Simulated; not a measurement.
Values are calculated unless marked as measured or tabulated.
Species: Rn IV. Configuration: [Hg] 6p2 6f1 (not the ground configuration).

Level of theory: Dirac Kohn-Sham, PBEsol, spin-unpolarised, spherical densities, finite nucleus; open shells fill j = l - 1/2 first; Fermi nuclear charge, rms radius 5.6915 fm (a radial shooting solver on a logarithmic mesh with Libxc functionals).

Energy parts (eV):
part                       energy
total                  -642265.21
kinetic                 760752.32
electron-nucleus      -1633335.07
Hartree                 241661.72
exchange-correlation    -11344.19

Orbitals (lengths in bohr, moments of r in powers of bohr; r(max) is where P^2 peaks):
orbital  occ.  eigenvalue (eV)       <r^4>      <r>    r(max)      <r^2>  small-component weight
1s1/2       2        -98359.93   2.790e-07  0.01505  0.009129  0.0003156                1.09e-01
2s1/2       2        -17925.87  0.00003912  0.06255   0.05367   0.004700                2.53e-02
2p1/2       2        -17259.79  0.00002276  0.05103   0.03890   0.003279                2.55e-02
2p3/2       4        -14510.78  0.00003893  0.06046   0.04708   0.004453                2.21e-02
3s1/2       2        -4423.279    0.001402   0.1626    0.1511    0.03041                8.60e-03
3p1/2       2        -4118.585    0.001202   0.1533    0.1404    0.02748                8.56e-03
3p3/2       4        -3496.901    0.001781   0.1704    0.1568    0.03372                7.56e-03
3d3/2       4        -2998.043    0.001150   0.1475    0.1212    0.02554                7.45e-03
3d5/2       6        -2867.823    0.001291   0.1526    0.1257    0.02722                7.20e-03
4s1/2       2        -1081.882     0.02972   0.3566    0.3381     0.1437                3.03e-03
4p1/2       2        -947.1808     0.03084   0.3563    0.3348     0.1446                2.93e-03
4p3/2       4        -790.8067     0.04458   0.3916    0.3675     0.1743                2.55e-03
4d3/2       4        -571.7595     0.04930   0.3924    0.3570     0.1777                2.34e-03
4d5/2       6        -542.6162     0.05483   0.4034    0.3667     0.1876                2.25e-03
4f5/2       6        -256.5770     0.07004   0.4043    0.3185     0.1936                1.90e-03
4f7/2       8        -249.5319     0.07398   0.4101    0.3228     0.1991                1.86e-03
5s1/2       2        -237.1796      0.6227   0.7693    0.7206     0.6623                8.85e-04
5p1/2       2        -188.2288      0.7928   0.8107    0.7485     0.7392                7.97e-04
5p3/2       4        -155.3903       1.178   0.8945    0.8224     0.8998                6.72e-04
5d3/2       4         -84.9461       2.476    1.050    0.9197      1.259                4.87e-04
5d5/2       6         -80.4623       2.807    1.083    0.9465      1.339                4.60e-04
6s1/2       2         -55.5072       16.68    1.754     1.610      3.428                1.95e-04
6p1/2       2         -42.5027       26.95    1.967     1.783      4.321                1.56e-04
6p3/2       0         -37.3091       39.25    2.163     1.967      5.223                1.31e-04
6f5/2       1          -9.9849        1764    5.597     5.512      35.41                3.17e-05
6f7/2       0          -9.9287        1804    5.626     5.553      35.80                3.14e-05

The highest occupied level is 6f5/2 at -9.985 eV. The configuration is held as typed, so some empty levels lie below it. Summed over all electrons, <r^2> = 76.80 bohr^2, which gives a Langevin (diamagnetic) susceptibility term of -60.8 x 10^-6 cm^3/mol.

Timing: the run behind this took 0.24 s (wall time) on one thread (processor not recorded).
